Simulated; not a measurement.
The gradient vanishes at this geometry of [Ge5]+.

```xyz
5

Ge     1.7905     0.0000    -0.3669
Ge     0.0000     1.7905    -0.3669
Ge    -1.7905     0.0000    -0.3669
Ge     0.0000    -1.7905    -0.3669
Ge     0.0000     0.0000     1.4678
```
Charge +1, spin multiplicity 2.

Question: Minimum or saddle, according to PBE0-D3(BJ)/def2-TZVP, unrestricted?

Answer: First-order saddle, 121i cm⁻¹. Modes (cm⁻¹): 121i, 106, 106, 114, 171, 211 (the lowest ones). The lowest imaginary mode moves mainly Ge1, Ge2, Ge3, Ge4. Stepping along it and relaxing lowers the energy by 0.63 eV: the atoms rearrange to a network that is three-dimensional, 6 bonds (3 Ge with 2 neighbours, 2 Ge with 3 neighbours), and the point group is then C2v (minimum). The finite-difference Hessian keeps the D3 coordination weights fixed. At the final point <S²> = 0.77. The multiplicity was held at 2; other spin states were not compared, and one may lie lower.
